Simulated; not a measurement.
Reaction (ligand exchange at the Si–S bond): `C[SiH](Cl)S[SiH2]Cl` + `F[Si](S)(Cl)Cl` → `F[Si](Cl)(Cl)S[SiH2]Cl` + `C[SiH](S)Cl`

Calculated with an electronic-structure code (gas phase, PBE0-D4/def2-TZVP geometries, no zero-point term in ΔE). CCSD(T)/CBS adds triple-zeta CCSD(T) − MP2 to the extrapolated MP2 energy (def2 sets, frozen cores). This one scheme is used for every species. Functionals use def2-TZVPP. B3LYP here is the variant with VWN-RPA as its local correlation; programs differ in this. One conformer a species, not always the lowest.

`C[SiH](Cl)S[SiH2]Cl`:

Cartesian coordinates in Å:
```
C -0.518 2.190 0.914
Si -0.510 0.609 -0.050
Cl -2.056 -0.601 0.570
S 1.376 -0.332 0.308
Si 1.073 -2.234 -0.590
Cl 0.479 -2.079 -2.548
H -0.402 1.991 1.981
H -1.462 2.718 0.757
H 0.301 2.834 0.587
H -0.707 0.818 -1.500
H 0.037 -3.012 0.118
H 2.390 -2.903 -0.547
```

`F[Si](S)(Cl)Cl`:

Z-matrix (Å, degrees):
```
Si
S 1 2.099
Cl 1 2.021 2 107.3
F 1 1.581 2 111.6 3 -118.5
Cl 1 2.027 2 112.9 3 122.3
H 2 1.346 1 92.8 3 -175.8
```

`F[Si](Cl)(Cl)S[SiH2]Cl`:

Z-matrix (Å, degrees):
```
Si
Cl 1 2.020
Cl 1 2.025 2 110.5
F 1 1.582 2 108.0 3 116.0
S 1 2.101 2 107.8 3 -124.1
Si 5 2.143 1 99.2 2 173.7
Cl 6 2.043 5 111.5 1 -93.3
H 6 1.477 5 110.1 1 27.4
H 6 1.476 5 105.5 1 149.4
```

`C[SiH](S)Cl`:

```xyz
9

C    -0.814   -0.853   -0.145
Si    0.146    0.729   -0.265
S     1.193    1.191    1.529
Cl    1.433    0.565   -1.868
H    -1.534   -0.793    0.674
H    -0.145   -1.696    0.040
H    -1.351   -1.041   -1.077
H    -0.711    1.912   -0.504
H     1.783   -0.014    1.615
```

Q: Is it downhill or uphill in electronic energy at CCSD(T)/CBS, and by how much? (Estimate.)

A: The calculation gave: Uphill: ΔE = +3.8 kJ/mol.

Q: What do these levels give: PBE-D4, ωB97M-V, B2PLYP, PBE, r2SCAN, B3LYP, HF/def2-TZVPP, SCS-MP2/def2-TZVPP, CCSD/def2-TZVPP, CCSD(T)/def2-TZVPP, HF/def2-QZVPP, SCS-MP2/def2-QZVPP? (Estimate.)

A: The calculation gave: PBE-D4 2.8, ωB97M-V 3.3, B2PLYP 3.7, PBE 2.8, r2SCAN 3.3, B3LYP 3.4, HF/def2-TZVPP 4.4, SCS-MP2/def2-TZVPP 4.1, CCSD/def2-TZVPP 4.0, CCSD(T)/def2-TZVPP 3.9, HF/def2-QZVPP 4.3, SCS-MP2/def2-QZVPP 4.1 kJ/mol.

Largest T1 diagnostic among the species: 0.011.

Wall-clock times of runs on species here (6 to 12 atoms): PBE-D4/def2-TZVPP single point (4 runs), 2.4 to 9 s each on 2 threads, plus one NVIDIA H100 GPU for 2 of the runs; wB97M-V/def2-TZVPP single point (4 runs), 7.5 to 24 s each on 2 threads, plus one NVIDIA H100 GPU for 2 of the runs; B97M-V/def2-TZVPP single point (2 runs), 8 to 25 s each on 2 threads; PBE0-D4/def2-TZVP vibrational analysis, 2.1 min on 2 threads. The processor was AMD EPYC 7R13 (where recorded). Some hosts and some GPUs were shared, and the program was a development build.
